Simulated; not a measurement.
Reactions of `CB(C)[SiH2]N`.

Gas-phase electronic energies from the program, PBE0-D4/def2-TZVP geometries. CCSD(T)/CBS is the MP2 limit (def2-TZVPP, def2-QZVPP) plus CCSD(T) − MP2 in def2-TZVPP, frozen cores. This one scheme is used for every species. Functionals use def2-TZVPP. For Se outer-core shells are correlated without core-valence functions, which leaves a few kJ/mol of doubt a bond. Scalar relativity is left out up to krypton. One conformer a species, not always the lowest.

| reaction | B2PLYP (kJ/mol) | CCSD(T)/CBS(def2) (kJ/mol) |
| --- | --- | --- |
| `CB(C)[SiH2]N` + `CC(=O)[SiH3]` → `CC(=O)[SiH2]N` + `CB(C)[SiH3]` | -17 | -18 |
| `CB(C)[SiH2]N` + `CO[SiH2][AlH2]` → `C[B](C)[AlH2]` + `CO[SiH2][SiH2]N` | 16 | 16 |
| `CB(C)[SiH2]N` + `F[SiH3]` → `CB(C)[SiH2]F` + `N[SiH3]` | -9 | -7 |
| `CB(C)[SiH2]N` + `B1CN1` → `CB[SiH2]N` + `CC1BN1` | 38 | 39 |
| `CB(C)[SiH2]N` + `OC(Cl)Cl` → `N[SiH2]C(Cl)Cl` + `CB(C)O` | -236 | -238 |
| `CB(C)[SiH2]N` + `[SH][Zn][SH]` → `C[S][Zn][SH]` + `CB[SiH2]N` | 70 | 72 |
| `CB(C)[SiH2]N` + `BC([SiH3])Cl` → `CBC([SiH3])Cl` + `CB[SiH2]N` | -7 | -7 |
| `CB(C)[SiH2]N` + `B[N](C)[ZnH]` → `BN(C)[SiH2]N` + `C[B](C)[ZnH]` | -25 | -25 |
| `CB(C)[SiH2]N` + `C#CC=[Se]` → `N[SiH2]C=[Se]` + `C#CB(C)C` | -93 | -100 |
| `CB(C)[SiH2]N` + `CS[SiH](F)S` → `N[SiH2][SiH](F)S` + `CSB(C)C` | -57 | -55 |

Largest T1 diagnostic: 0.016, for `B[N](C)[ZnH]`.

Wall times of runs on species here (5 to 15 atoms): PBE0-D4/def2-TZVPP single point (29 runs), 0.55 to 7.5 s each; CCSD(T)/def2-TZVPP single point (25 runs), 1.4 s to 9.5 min each. They ran on 2 to 4 threads of various AMD EPYC, Arm Neoverse and Intel Xeon processors (where recorded). Some hosts were shared with other jobs. The program was a development build.
